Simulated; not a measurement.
Consider the substitution at a C–Si bond: `C[Si]C` + `[NH2][Al]([Cl])[Cl]` → `C[NH][Al]([Cl])[Cl]` + `C[SiH]`.

Isolated molecules relaxed with PBE0-D4/def2-TZVP; ΔE leaves out vibrations. CCSD(T)/CBS adds triple-zeta CCSD(T) − MP2 to the extrapolated MP2 energy (def2 sets, frozen cores). This one scheme is used for every species. DFT in def2-TZVPP. HSE06 is defined as in plane-wave codes. Each species was taken in one conformer, which may not be the lowest.

```csv
species,HSE06 energy (Eh)
`C[Si]C`,-369.06782
`[NH2][Al]([Cl])[Cl]`,-1218.53106
`C[NH][Al]([Cl])[Cl]`,-1257.79219
`C[SiH]`,-329.77368
```

**Question.** Work out ΔE.

**Answer.** ΔE = (-1257.79219) + (-329.77368) − (-369.06782) − (-1218.53106) = 0.03301 Eh = +86.7 kJ/mol. CCSD(T)/CBS gives +88.5 kJ/mol.

**Question.** What do rigid-rotor, harmonic-oscillator terms from PBE0-D4/def2-TZVP frequencies (298.15 K, 1 bar) make of the CCSD(T)/CBS value? (An estimate is asked.)

**Answer.** The calculation gave: ΔZPE = -1.1 kJ/mol, ΔH = +87.1 kJ/mol, ΔS = 5 J/(mol·K), ΔG = +85.6 kJ/mol.

Largest T1 diagnostic among the species: 0.012.

At CCSD(T), def2-SVP lies −24.6 kJ/mol from the extrapolated value and def2-TZVPP −4.3 kJ/mol. Leaving LDA and LC-ωPBE aside and taking each functional with its dispersion term where it has one, the values, not all of them listed here, spread over 8.9 kJ/mol, from BHLYP-D4 to r2SCAN-D4.

Wall-clock times of runs on species here (6 to 9 atoms): CCSD(T)/def2-SVP single point (4 runs), 0.5 to 2.6 s each; PBE0-D4/def2-TZVPP single point (4 runs), 0.9 to 3.2 s each; PBE0-D4/def2-TZVP relaxation (4 runs), 9 to 23 s each; PBE0-D4/def2-TZVP vibrational analysis (4 runs), 24 s to 1.8 min each. They ran on 2 to 4 threads of Arm Neoverse V2 (where recorded). Some hosts were shared, so the times are rough. The program was a development build.
